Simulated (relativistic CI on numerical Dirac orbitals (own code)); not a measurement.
**Sg⁴⁺ (6d2) in a crystal field**

Calculated by Dirac-Coulomb-Breit CI, separate exchange-only KLI orbitals for each configuration, QED by a radiative potential, valence Slater integrals scaled by 0.85, one configuration in a parametric crystal field (own radial code).

Field parameters in Wybourne normalisation: Oh B⁴₀ = 21Dq, B⁴₄ = √(5/14) B⁴₀. The field is a parameter set, without covalency.

S and J are read from ⟨S²⟩ = S(S + 1) and ⟨J²⟩ = J(J + 1) of each level; they are not fictitious spins.

Oh, 10Dq = 9500 cm⁻¹, the lowest 10 levels:

| E (cm⁻¹) | Degeneracy | Irrep | S | J |
| --- | --- | --- | --- | --- |
| 0.0 | 2 | E | 0.93 | 2.12 |
| 1040 | 3 | T2 | 0.90 | 2.21 |
| 10652 | 3 | T1 | 0.99 | 3.11 |
| 12061 | 1 | A1 | 0.88 | 2.53 |
| 13463 | 3 | T2 | 0.86 | 3.11 |
| 15929 | 1 | A2 | 1.00 | 3.00 |
| 17705 | 2 | E | 0.45 | 2.74 |
| 20217 | 3 | T1 | 0.92 | 3.53 |
| 20456 | 3 | T2 | 0.65 | 2.52 |
| 20944 | 1 | A1 | 0.95 | 2.91 |

Oh, 10Dq = 17100 cm⁻¹, the lowest 10 levels:

| E (cm⁻¹) | Degeneracy | Irrep | S | J |
| --- | --- | --- | --- | --- |
| 0.0 | 2 | E | 0.93 | 2.27 |
| 943 | 3 | T2 | 0.91 | 2.37 |
| 9769 | 3 | T1 | 0.99 | 3.17 |
| 10631 | 1 | A1 | 0.89 | 2.95 |
| 14795 | 3 | T2 | 0.55 | 3.19 |
| 16897 | 2 | E | 0.32 | 2.91 |
| 21556 | 1 | A2 | 1.00 | 3.00 |
| 24140 | 3 | T2 | 0.83 | 2.73 |
| 25093 | 3 | T1 | 0.95 | 3.38 |
| 25334 | 1 | A1 | 0.88 | 2.77 |

Oh, 10Dq = 24700 cm⁻¹, the lowest 10 levels:

| E (cm⁻¹) | Degeneracy | Irrep | S | J |
| --- | --- | --- | --- | --- |
| 0.0 | 2 | E | 0.93 | 2.38 |
| 761 | 3 | T2 | 0.92 | 2.47 |
| 9060 | 3 | T1 | 0.99 | 3.20 |
| 9673 | 1 | A1 | 0.89 | 3.10 |
| 15041 | 3 | T2 | 0.35 | 3.22 |
| 16250 | 2 | E | 0.26 | 3.01 |
| 27953 | 1 | A2 | 1.00 | 3.00 |
| 27955 | 1 | A1 | 0.59 | 3.03 |
| 29727 | 3 | T2 | 0.93 | 2.82 |
| 31179 | 3 | T1 | 0.96 | 3.32 |

The free-ion ground term has S = 1. Every field shown keeps that spin.

Levels of this model without a field, named by their leading LS term: 3F_2 0, 3F_3 10942, 3P_0 13126, 3F_4 18058, 3P_2 18230, 3P_1 20219, 1G_4 29407, 3P_2 32184 cm⁻¹.
